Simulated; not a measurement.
Consider the ligand exchange at a Ge–C bond: `B[CH2][GeH2][SiH3]` + CH₃SH → `C[S][GeH2][SiH3]` + `BC`.

Isolated molecules relaxed with PBE0-D4/def2-TZVP; ΔE leaves out vibrations. CCSD(T)/CBS is the MP2 limit (def2-TZVPP, def2-QZVPP) plus CCSD(T) − MP2 in def2-TZVPP, frozen cores. This one scheme is used for every species. DFT in def2-TZVPP. B3LYP here is the variant with VWN-RPA as its local correlation; programs differ in this. For Ge outer-core shells are correlated without core-valence functions, which leaves a few kJ/mol of doubt a bond. Scalar relativity is left out up to krypton. One conformer a species, not always the lowest.

```
             level  ΔE (kJ/mol)  difference from CCSD(T)/CBS
            PBE-D4        -40.0                         -1.0
         r2SCAN-D4        -42.2                         -3.2
           PBE0-D4        -41.8                         -2.8
          B3LYP-D4        -47.1                         -8.1
           ωB97X-V        -43.8                         -4.8
           ωB97M-V        -40.0                         -1.0
            B2PLYP        -44.6                         -5.6
               PBE        -40.3                         -1.3
            r2SCAN        -42.2                         -3.2
              PBE0        -41.9                         -2.9
             B3LYP        -47.7                         -8.7
     HF/def2-TZVPP        -59.7                        -20.7
    MP2/def2-TZVPP        -37.3                          1.7
SCS-MP2/def2-TZVPP        -40.2                         -1.2
   CCSD/def2-TZVPP        -38.6                          0.4
CCSD(T)/def2-TZVPP        -36.2                          2.8
     HF/def2-QZVPP        -59.6                        -20.6
    MP2/def2-QZVPP        -38.9                          0.1
SCS-MP2/def2-QZVPP        -42.0                         -3.0
      HF/CBS(def2)        -59.6                        -20.6
     MP2/CBS(def2)        -40.1                         -1.1
    CCSD/CBS(def2)        -41.4                         -2.4
       CCSD(T)/CBS        -39.0                            0
```

Largest T1 diagnostic among the species: 0.012.

In def2-TZVPP, CCSD(T) changes the Hartree–Fock value by +23.5 kJ/mol (the triples alone add +2.3 kJ/mol) and MP2 changes it by +22.4 kJ/mol.

CCSD(T)/CBS has its own doubt, a few kJ/mol and more with outer-core shells, so smaller differences from it don't rank the levels.

Wall times of runs on species here (6 to 13 atoms): B97M-V/def2-TZVPP single point (2 runs), 0.9 to 3.1 s each on 2 to 4 threads; PBE0-D4/def2-TZVPP single point (4 runs), 0.35 to 4.7 s each on 2 to 4 threads; B3LYP-D4/def2-TZVPP single point (4 runs), 0.5 to 7.5 s each on 2 to 4 threads; CCSD(T)/def2-QZVPP single point (2 runs), 6.5 to 14 s each on 2 to 4 threads, plus one NVIDIA H100 GPU for one of the runs; PBE0-D4/def2-TZVP relaxation (4 runs), 2.7 to 53 s each on 2 to 4 threads; CCSD(T)/def2-TZVPP single point (4 runs), 1.4 s to 4.8 min each on 2 to 4 threads. They ran on various Arm Neoverse and Intel Xeon processors (where recorded). Some hosts and some GPUs were shared, so the times are rough. The program was a development build.
